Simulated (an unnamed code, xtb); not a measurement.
Molecule: TaO3, net charge 0, doublet state. SMILES: [O]=[Ta](=[O])=[O]

Atoms: Ta1, O2, O3, O4. Bonds: Ta1-O2, Ta1-O3, Ta1-O4.

Optimised bond lengths (Å) and angles (degrees) at several levels: GFN-FF with xtb; GFN1-xTB with xtb; GFN2-xTB with xtb; B3LYP-D3(BJ)/def2-TZVP with the unnamed code.

```
coordinate  GFN-FF  GFN1-xTB  GFN2-xTB  B3LYP-D3(BJ)/def2-TZVP
----------  ------  --------  --------  ----------------------
Ta1-O2       1.738         …     1.773                   1.895
Ta1-O3       1.738         …     1.772                   1.759
O2-Ta1-O3    120.0         …     111.0                   104.5
O3-Ta1-O4    120.1         …     110.9                   108.5
```

Task: What belongs in the gaps?

Result: 
- Ta1-O2, GFN1-xTB: 1.737
- Ta1-O3, GFN1-xTB: 1.737
- O2-Ta1-O3, GFN1-xTB: 119.9
- O3-Ta1-O4, GFN1-xTB: 120.1
